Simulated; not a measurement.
The structure below was handed to an optimiser as a first guess. BFH (intended: SMILES [BH]F), bond B1-F2 stretched by 0.5 A.

```xyz
3

B     -0.2047     0.5046     0.0323
F      1.3842    -0.3544    -0.0108
H     -1.1796    -0.1503    -0.0216
```
Charge 0, spin multiplicity 2.

Level of theory: frozen-core CCSD(T)/def2-TZVP, unrestricted.

After 7 energy evaluations the energy has fallen by 225.0 kJ/mol and the intended bonds are there. Against the start: Newly counted as bonds: B1–F2 (1.81 → 1.31 Å). The end point (Cs): minimum.

Final geometry:
Distances (Å): B1–F2 1.308, B1–H3 1.205; angles (°): F2–B1–H3 120.9.

At the end point <S²> of the reference = 0.75. Bonds are judged by distance (1.2 times the sum of covalent radii, 1.32 for bridging hydrogen, 1.5 where pieces are held stiffly; atoms across a flat four-ring of two O, N, S or halogen bridges, and doubly bridged s-block atoms, are not joined).
